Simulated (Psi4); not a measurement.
C4H9, doublet, at a GFN2-xTB geometry. Base run: SVWN/STO-3G (Psi4).

Psi4 was given this input:
```
memory 2 GB

molecule mol {
0 2
  C     0.003439    0.027079    0.361454
  H     0.015932   -0.103994    1.460740
  C     0.004758    1.469200    0.052254
  H    -0.916486    2.009553   -0.040817
  H     0.927240    2.010720   -0.021015
  C     1.258108   -0.663273   -0.184308
  H     1.281254   -0.593485   -1.269536
  H     2.155230   -0.192930    0.210943
  H     1.267336   -1.714521    0.094906
  C    -1.265273   -0.656331   -0.157797
  H    -1.312066   -0.584133   -1.242124
  H    -1.273172   -1.708168    0.119181
  H    -2.151458   -0.183086    0.258102
}

set basis sto-3g
set reference uks

energy('svwn')
print_variables()
```

Variants of this job, named by their change:

```json
[
 {"change": "base", "basis functions": "29", "E (Eh)": "-154.98768", "dipole (D)": "0.23", "core-seconds (rough)": "4"},
 {"change": "basis = 3-21G", "basis functions": "?", "E (Eh)": "?", "dipole (D)": "?", "core-seconds (rough)": "5"},
 {"change": "basis = cc-pVDZ", "basis functions": "101", "E (Eh)": "-156.88062", "dipole (D)": "0.32", "core-seconds (rough)": "10"},
 {"change": "basis = def2-SVP", "basis functions": "101", "E (Eh)": "-156.77217", "dipole (D)": "0.32", "core-seconds (rough)": "10"},
 {"change": "basis = pcseg-1", "basis functions": "101", "E (Eh)": "-156.85624", "dipole (D)": "0.34", "core-seconds (rough)": "10"},
 {"change": "basis = 6-31G**", "basis functions": "?", "E (Eh)": "?", "dipole (D)": "?", "core-seconds (rough)": "20"},
 {"change": "basis = 6-311G**", "basis functions": "126", "E (Eh)": "-156.93059", "dipole (D)": "0.30", "core-seconds (rough)": "10"},
 {"change": "basis = 6-311++G**", "basis functions": "?", "E (Eh)": "?", "dipole (D)": "?", "core-seconds (rough)": "20"},
 {"change": "basis = def2-SVPD", "basis functions": "?", "E (Eh)": "?", "dipole (D)": "0.37", "core-seconds (rough)": "20"},
 {"change": "basis = def2-TZVP", "basis functions": "178", "E (Eh)": "-156.94769", "dipole (D)": "0.36", "core-seconds (rough)": "20"},
 {"change": "basis = pcseg-2", "basis functions": "246", "E (Eh)": "-156.94903", "dipole (D)": "0.38", "core-seconds (rough)": "30"},
 {"change": "basis = cc-pVTZ", "basis functions": "246", "E (Eh)": "-156.94863", "dipole (D)": "0.34", "core-seconds (rough)": "50"},
 {"change": "basis = def2-TZVPP", "basis functions": "250", "E (Eh)": "-156.95120", "dipole (D)": "0.37", "core-seconds (rough)": "40"}
]
```

### Question
Complete the blanks.

### Answer

- basis = 3-21G, basis functions: 54
- basis = 3-21G, E (Eh): -156.03860
- basis = 3-21G, dipole (D): 0.24
- basis = 6-31G**, basis functions: 105
- basis = 6-31G**, E (Eh): -156.89400
- basis = 6-31G**, dipole (D): 0.26
- basis = 6-311++G**, basis functions: 151
- basis = 6-311++G**, E (Eh): -156.93261
- basis = 6-311++G**, dipole (D): 0.39
- basis = def2-SVPD, basis functions: 152
- basis = def2-SVPD, E (Eh): -156.78561

Totals compare only among sets that treat the same electrons; sets with core potentials leave the core out.

Open shells are given as the SCF converged; they aren't shown to be the lowest states, and a large step between rows can be another state.
